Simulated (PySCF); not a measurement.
## A parent and its derivatives

Method: TDDFT PBE0/def2-SVPD, vertical, gas phase, core orbitals frozen in the response in PySCF. Geometries: GFN2-xTB; one conformer of each isolated species. Triplets are in the Tamm–Dancoff approximation.

Parent: `[Si@@H](CCl)(OC=C)Cl`, with lowest singlet excitation energy 5.99 eV, mean static polarisability 92.9 au, HOMO energy -7.22 eV, LUMO energy -0.29 eV. Its spectrum: 207 nm (f 0.002); 187 nm (f 0.056); 185 nm (f 0.037); 182 nm (f 0.160); 175 nm (f 0.002).

Shifts from the parent:

```json
{"change": "CH2 inserted into a C-O bond", "SMILES": "C=CCO[Si@H](Cl)CCl", "Δ S1 (eV)": "+0.51", "Δ α (au)": "+10.5", "Δ HOMO (eV)": "-0.58", "Δ LUMO (eV)": "+0.14"}
{"change": "CH2 inserted into a Si-Cl bond", "SMILES": "C=CO[SiH](CCl)CCl", "Δ S1 (eV)": "+0.14", "Δ α (au)": "+11.0", "Δ HOMO (eV)": "-0.14", "Δ LUMO (eV)": "+0.10"}
{"change": "ring closed by a new C-C bond", "SMILES": "C=C1O[Si@@H](Cl)[C@@H]1Cl", "Δ S1 (eV)": "-0.53", "Δ α (au)": "-4.3", "Δ HOMO (eV)": "+0.01", "Δ LUMO (eV)": "-0.40"}
{"change": "ring closed by a new Si-C bond", "SMILES": "ClC[Si@]1(Cl)C=CO1", "Δ S1 (eV)": "-0.65", "Δ α (au)": "-7.5", "Δ HOMO (eV)": "+0.03", "Δ LUMO (eV)": "-0.35"}
{"change": "H on C replaced by Cl", "SMILES": "Cl/C=C/O[Si@H](Cl)CCl", "Δ S1 (eV)": "-0.08", "Δ α (au)": "+12.2", "Δ HOMO (eV)": "+0.09", "Δ LUMO (eV)": "-0.13"}
{"change": "SiH2 inserted into a Si-C bond", "SMILES": "C=CO[Si@@H](Cl)[SiH2]CCl", "Δ S1 (eV)": "-0.34", "Δ α (au)": "+29.4", "Δ HOMO (eV)": "-0.05", "Δ LUMO (eV)": "-0.46"}
{"change": "CH2 inserted into a C-Cl bond", "SMILES": "C=CO[Si@@H](Cl)CCCl", "Δ S1 (eV)": "+0.49", "Δ α (au)": "+11.2", "Δ HOMO (eV)": "-0.22", "Δ LUMO (eV)": "+0.19"}
{"change": "SiH2 inserted into a O-Si bond", "SMILES": "C=CO[SiH2][Si@H](Cl)CCl", "Δ S1 (eV)": "-0.81", "Δ α (au)": "+29.8", "Δ HOMO (eV)": "+0.09", "Δ LUMO (eV)": "-0.63"}
```

**Question.** Predict the same shifts for this change: SiH2 inserted into a C-Cl bond (`C=CO[Si@H](Cl)C[SiH2]Cl`).

**Answer.** Δ lowest singlet excitation energy +0.29 eV, Δ mean static polarisability +24.8 au, Δ HOMO energy -0.06 eV, Δ LUMO energy +0.25 eV. Spectrum: 198 nm (f 0.019); 190 nm (f 0.091); 183 nm (f 0.013); 176 nm (f 0.091); 174 nm (f 0.188). S1 falls most with SiH2 inserted into a O-Si bond (-0.81 eV), and it rises most with CH2 inserted into a C-O bond (+0.51 eV). S1 is simply the lowest singlet of each species and needn't be the same kind of state throughout. Over these 9 changes the shifts of S1 and of the HOMO–LUMO gap correlate with r = 0.96.

Time and hardware: 10 timed runs behind this (TDDFT PBE0/def2-SVPD; inputs of 11 to 16 atoms) took 48 s to 2.2 min of wall time each (median 1.8 min), on one thread of various Arm Neoverse processors. The hosts were shared, so the times are rough.
